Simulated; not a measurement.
Consider the ligand exchange at a Ge–C bond: `C[CH](O)[GeH3]` + `CO[SiH](O)F` → `CO[SiH](F)[O][GeH3]` + `CCO`.

Program: an electronic-structure code. Geometries: PBE0-D4/def2-TZVP. ΔE: electronic, gas phase. CCSD(T)/CBS is the MP2 limit (def2-TZVPP, def2-QZVPP) plus CCSD(T) − MP2 in def2-TZVPP, frozen cores. DFT in def2-TZVPP. For Ge outer-core shells are correlated without core-valence functions, which leaves a few kJ/mol of doubt a bond. Scalar relativity is left out up to krypton. One conformer a species, not always the lowest.

```tsv
level	ΔE (kJ/mol)
ωB97M-V	-68.1
revPBE	-62.3
r2SCANh	-68.8
MP2/CBS(def2)	-64.3
```

(1) What does CCSD(T)/CBS give? (Estimate.)

Largest T1 diagnostic among the species: 0.012.

Answers

(1) The program gave: -65.5 kJ/mol. The listed levels differ from it by -2.6, 3.2, -3.3, 1.2 kJ/mol.

From BLYP to BHLYP (50 % exact exchange), in def2-TZVPP and without D4, ΔE moves by −9.9 kJ/mol. Leaving LDA and LC-ωPBE aside and taking each functional with its dispersion term where it has one, the values, not all of them listed here, spread over 21.1 kJ/mol, from BHLYP-D4 to PBE-D4. LDA lies +8.9 kJ/mol from PBE without D4.

CCSD(T)/CBS has its own doubt, a few kJ/mol and more with outer-core shells, so smaller differences from it don't rank the levels.

Wall times of runs on species here: PBE0-D4/def2-TZVP vibrational analysis (4 runs), 63 s to 1.9 min each. They ran on 2 to 4 threads of Intel Xeon Platinum 8488C (where recorded), plus one NVIDIA H100 GPU for one of the runs. Some shared hosts and GPUs; development build.
